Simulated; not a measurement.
The numbers below are computed, except where a source is named.
All-electron atom: the actinium ion Ac81+ in [He] 2s2 2p4. Code: a radial shooting solver on a logarithmic mesh with Libxc functionals. Model: non-relativistic Kohn-Sham, LDA (Slater exchange, Perdew-Wang correlation), spin-unpolarised, spherical densities, point nucleus; relativity is left out, which matters for an element this heavy.

Normalised radial functions P(r) = r R(r), r in bohr:

r             2p
0.001005  0.0138
0.00134   0.0242
0.001773  0.0416
0.002365  0.0721
0.003154  0.1238
0.004207  0.2102
0.00561   0.3513
0.007483  0.5754
0.009981  0.9169
0.01321   1.3930
0.01761   2.0430
0.02349   2.8123
0.03133   3.5594
0.04179   4.0309
0.05574   3.9390
0.07434   3.1658
0.09836   1.9970
0.1312    0.8856
0.175     0.2485
0.2334    0.0379

2p: eigenvalue -23693 eV, 0 radial nodes, <r> = 0.0585 bohr, 90 % of the charge inside 0.0939 bohr.

Run time: the calculation behind this took 0.04 s of wall time on one thread (processor not recorded).
